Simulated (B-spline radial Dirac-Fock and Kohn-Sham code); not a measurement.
Radiative decay of the 2s hole in Ra⁴⁺

System: Ra⁴⁺, configuration [Xe] 4f14 5d10 6s2 6p4.

Method: independent-particle rates on relativistic LDA orbitals of the hole state (multipoles up to L = 3, Coulomb Auger matrix elements, transition energies from Dirac-Fock). Computed with a radial B-spline solver.

| line | multipole | energy (eV) | width (meV) | share (%) |
| --- | --- | --- | --- | --- |
| L1-L2 | E1 | 754.7 | 0.267 | 0.0137 |
| L1-L3 | E1 | 3794.1 | 85.2 | 4.36 |
| Lβ4 | E1 | 14748.8 | 671 | 34.3 |
| Lβ3 | E1 | 15447.1 | 648 | 33.2 |
| L1-M4 | E2 | 15988.4 | 28.3 | 1.45 |
| L1-M5 | E2 | 16131.0 | 42.2 | 2.16 |
| Lγ2 | E1 | 18174.7 | 177 | 9.08 |
| Lγ3 | E1 | 18354.0 | 192 | 9.83 |
| L1-N4 | E2 | 18597.6 | 4.51 | 0.231 |
| L1-N5 | E2 | 18630.9 | 7.22 | 0.369 |
| L1-O2 | E1 | 19040.5 | 40.8 | 2.09 |
| Lγ4 | E1 | – | 44.6 | 2.28 |
| L1-O4 | E2 | 19167.5 | 0.749 | 0.0383 |
| L1-O5 | E2 | 19173.1 | 1.21 | 0.0618 |
| L1-P2 | E1 | 19226.6 | 5.16 | 0.264 |
| L1-P3 | E1 | 19233.6 | 5.70 | 0.292 |

The listed lines hold 100.0 % of the radiative rate. A dash stands for an energy that rests on an unreliable hole state. The radiative width is 1.95 eV in the length form and 1.97 eV in the velocity form; the two differ because the transition energies are not eigenvalue differences of the potential that gave the orbitals.
